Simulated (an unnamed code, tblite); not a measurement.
Forces on Nb(NEt)(OMe)3 (C₅H₁₄NNbO₃) at its r2SCAN-D4/def2-SVP geometry. Total charge 0; singlet.

In the def2 sets Nb takes a core potential; there is no spin–orbit coupling. The xTB rows come from tblite. Single mean-field runs in def2-TZVP are fitted with def2-universal-jkfit.

GFN2-xTB (tblite), largest force 0.61 eV/Å:

```xyz
24
positions Å, forces eV/Å
Nb   -0.680   -0.335   -0.751   -0.292    0.030   -0.432
N     0.337   -0.158    0.686    0.280    0.065    0.363
C     1.176    0.032    1.824   -0.121   -0.383    0.184
C     1.910    1.371    1.797    0.283    0.540   -0.061
H     0.571   -0.035    2.750   -0.002    0.107   -0.194
H     1.916   -0.792    1.885   -0.078    0.162   -0.152
H     2.553    1.488    2.685   -0.289   -0.111   -0.348
H     2.542    1.446    0.899   -0.261   -0.095    0.280
H     1.193    2.206    1.776    0.191   -0.362   -0.001
O    -1.566    1.324   -1.056    0.167    0.196    0.313
C    -1.714    2.638   -0.602   -0.065   -0.031   -0.116
H    -1.233    3.344   -1.302   -0.050   -0.176    0.046
H    -1.260    2.777    0.397   -0.026   -0.138   -0.126
H    -2.785    2.900   -0.536    0.132   -0.111   -0.040
O    -1.932   -1.733   -0.416    0.190   -0.072    0.438
C    -2.343   -2.678    0.527   -0.078    0.005   -0.134
H    -1.737   -2.622    1.451   -0.009    0.080   -0.155
H    -2.250   -3.699    0.114    0.010    0.185   -0.018
H    -3.402   -2.516    0.797    0.149    0.039   -0.100
O     0.458   -0.773   -2.217    0.356    0.006    0.209
C     1.784   -0.998   -2.592   -0.074   -0.011   -0.103
H     2.475   -0.885   -1.736   -0.180    0.011   -0.031
H     2.087   -0.283   -3.378   -0.127   -0.071    0.111
H     1.900   -2.019   -2.999   -0.104    0.136    0.067
```

PBE0-D4/def2-TZVP (unnamed code), largest force 0.60 eV/Å:

```
Nb 0.364 0.059 0.468
N -0.262 -0.017 -0.394
C 0.047 -0.131 0.223
C 0.042 0.135 -0.083
H 0.138 0.021 -0.287
H -0.220 0.241 -0.059
H -0.185 -0.060 -0.233
H -0.168 -0.019 0.244
H 0.190 -0.238 0.010
O 0.056 -0.049 0.059
C 0.012 0.196 0.088
H -0.126 -0.228 0.182
H -0.118 -0.073 -0.292
H 0.286 -0.115 -0.026
O 0.072 0.057 0.025
C -0.039 -0.140 0.179
H -0.159 0.009 -0.284
H -0.009 0.302 0.084
H 0.297 -0.013 -0.098
O -0.022 0.023 0.100
C 0.223 -0.031 -0.023
H -0.230 -0.026 -0.230
H -0.120 -0.182 0.225
H -0.069 0.280 0.124
```

ωB97M-V/def2-TZVP (unnamed code), largest force 0.93 eV/Å:

```
Nb 0.497 0.085 0.656
N -0.528 -0.059 -0.767
C 0.224 -0.247 0.595
C 0.111 0.258 -0.082
H 0.176 0.030 -0.353
H -0.269 0.299 -0.069
H -0.218 -0.064 -0.280
H -0.195 -0.027 0.276
H 0.215 -0.273 0.010
O 0.053 -0.280 -0.062
C -0.046 0.557 0.188
H -0.158 -0.277 0.229
H -0.140 -0.092 -0.345
H 0.361 -0.131 -0.028
O 0.114 0.214 -0.176
C -0.171 -0.404 0.414
H -0.185 0.015 -0.339
H -0.015 0.371 0.113
H 0.370 -0.024 -0.115
O -0.278 0.057 0.122
C 0.571 -0.097 -0.153
H -0.276 -0.029 -0.266
H -0.140 -0.231 0.280
H -0.076 0.350 0.153
```

Wall-clock times with 24 atoms in the input: PBE0-D4/def2-TZVP single point in the unnamed code, 4 s on one NVIDIA H100 GPU, with 2 threads; wB97M-V/def2-TZVP single point in the unnamed code, 5.5 s on one NVIDIA H100 GPU, with 2 threads. They ran on 2 threads of AMD EPYC 7R13, plus one NVIDIA H100 GPU. The times give a sense of scale, and aren't a controlled comparison. The hosts and some GPUs were shared with other jobs. The unnamed code was a development build.
